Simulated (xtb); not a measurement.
C2H2N3, SMILES C1=NC=N[N]1 (connectivity only; charge and spin as stated), charge -1, multiplicity 1. All values are semi-empirical tight-binding results from xtb (GFN2-xTB unless named), good for trends rather than for accurate numbers. Coordinates come from a GFN2-xTB optimisation. The multiplicity is an assumed one; other spin states were not compared. The isomer is the one that the SMILES or the coordinates give; other isomers of the formula were not compared.

Optimised geometry:

```xyz
7

C      0.0000     1.0292     0.3180
N      0.0000     0.0000     1.1820
C      0.0000    -1.0292     0.3180
N      0.0000    -0.6775    -0.9549
N      0.0000     0.6775    -0.9549
H      0.0000     2.0630     0.6392
H      0.0000    -2.0630     0.6392
```
Charge -1, spin multiplicity 1.

```yaml
point_group_as_xtb_finds_it: C2v
orbital_gap: 4.95 eV
zero_point_energy: 28.4 kcal/mol
G − E(el) at 298.15 K (modified RRHO): 12.5 kcal/mol
static polarisability (D4 model): 47.4 bohr³
solvation energy, GFN2-xTB/ALPB(water): -66.5 kcal/mol
solvation energy, GFN2-xTB/ALPB(toluene): -51.1 kcal/mol
```

Computed IR lines (harmonic; lines under 4 % of the strongest left out, lines within 3 cm⁻¹ merged):
ν (cm⁻¹): 1404 (w), 1503 (s), 3013 (vs), 3026 (w) (against the strongest line: vs over 80 %, s over 45 %, m over 15 %, w over 4 %, vw less)

Problem. Give the atomic charges and the Wiberg bond orders between heavy atoms. (Estimate from the structure and the level; the computed values follow.)

Solution. charges (e) C1 0.12, N2 -0.43, C3 0.12, N4 -0.32, N5 -0.32, H6 -0.09, H7 -0.09. Bond orders C1–N2 1.37, N2–C3 1.37, C3–N4 1.51, C1–N5 1.51, N4–N5 1.25.
